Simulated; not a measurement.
Reaction (redistribution): `O[SiH2][CH2][ZnH]` + `C[N](C)[GeH3]` → `C[N](C)[ZnH]` + `O[SiH2][CH2][GeH3]`

Program: an electronic-structure code. Geometries: PBE0-D4/def2-TZVP. ΔE: electronic, gas phase. CCSD(T)/CBS is the MP2 limit (def2-TZVPP, def2-QZVPP) plus CCSD(T) − MP2 in def2-TZVPP, frozen cores. DFT in def2-TZVPP. B3LYP here is the variant with VWN-RPA as its local correlation; programs differ in this. For Ge outer-core shells are correlated without core-valence functions, which leaves a few kJ/mol of doubt a bond. Scalar relativity is left out up to krypton. Each species was taken in one conformer, which may not be the lowest.

`O[SiH2][CH2][ZnH]`:

```xyz
10

O     0.799   -0.089    1.323
Si    0.903   -0.510   -0.296
C    -0.684    0.118   -0.969
Zn   -1.544    0.894    0.626
H     1.517   -0.305    1.920
H     2.118    0.129   -0.880
H     1.072   -1.988   -0.396
H    -0.547    0.888   -1.733
H    -1.311   -0.672   -1.388
H    -2.322    1.535    1.793
```

`C[N](C)[GeH3]`:

Z-matrix (Å, degrees):
```
C
N 1 1.443
H 1 1.104 2 113.6
H 1 1.097 2 109.9 3 -120.1
H 1 1.093 2 110.5 3 121.5
C 2 1.443 1 112.5 3 61.1
Ge 2 1.840 1 116.7 3 -77.9
H 6 1.093 2 110.5 1 177.5
H 6 1.097 2 109.9 1 59.0
H 6 1.104 2 113.6 1 -61.1
H 7 1.536 2 107.0 1 -171.4
H 7 1.550 2 112.8 1 68.6
H 7 1.536 2 107.0 1 -51.4
```

`C[N](C)[ZnH]`:

Cartesian coordinates in Å:
```
C -0.243 0.877 -0.953
N 0.044 -0.224 -0.076
C 0.040 0.169 1.306
Zn 0.373 -1.915 -0.647
H -0.237 0.566 -2.002
H -1.233 1.319 -0.750
H 0.494 1.690 -0.850
H -0.936 0.577 1.616
H 0.260 -0.677 1.964
H 0.791 0.948 1.516
H 0.648 -3.332 -1.126
```

`O[SiH2][CH2][GeH3]`:

Cartesian coordinates in Å:
```
O 1.477 -1.068 -1.138
Si 0.406 0.159 -1.410
C -0.249 0.884 0.174
Ge -0.813 -0.465 1.482
H 2.346 -0.843 -0.804
H 1.044 1.228 -2.230
H -0.705 -0.460 -2.173
H 0.500 1.526 0.647
H -1.111 1.517 -0.059
H 0.418 -1.160 2.087
H -1.610 0.203 2.618
H -1.704 -1.520 0.805
```

| level | ΔE (kcal/mol) | difference from CCSD(T)/CBS |
| --- | --- | --- |
| PBE-D4 | 0.3 | -0.7 |
| ωB97M-V | 1.9 | 0.9 |
| PBE | 0.0 | -1.0 |
| r2SCAN | 0.7 | -0.3 |
| B3LYP | 0.0 | -1.0 |
| SCS-MP2/def2-TZVPP | 0.9 | -0.1 |
| CCSD/def2-TZVPP | 1.0 | 0.0 |
| HF/def2-QZVPP | 1.4 | 0.4 |
| MP2/def2-QZVPP | 0.8 | -0.2 |
| CCSD/CBS(def2) | 0.9 | -0.1 |
| CCSD(T)/CBS | 1.0 | 0 |

Largest T1 diagnostic among the species: 0.015.

From PBE to PBE0 (25 % exact exchange), in def2-TZVPP and without D4, ΔE moves by +0.9 kcal/mol.

Wall-clock times of runs on species here (10 to 13 atoms): PBE-D4/def2-TZVPP single point (4 runs), 2.3 to 4.9 s each; PBE0-D4/def2-TZVPP single point (4 runs), 2.6 to 6.5 s each; wB97M-V/def2-TZVPP single point (4 runs), 10 to 25 s each; PBE0-D4/def2-TZVP relaxation (4 runs), 17 to 78 s each; PBE0-D4/def2-TZVP vibrational analysis (3 runs), 2 to 4.9 min each; CCSD(T)/def2-TZVPP single point (2 runs), 5 to 6.7 min each. They ran on 4 threads of Arm Neoverse V1 or Arm Neoverse V2 (where recorded). Some hosts were shared, so the times are rough. The program was a development build.
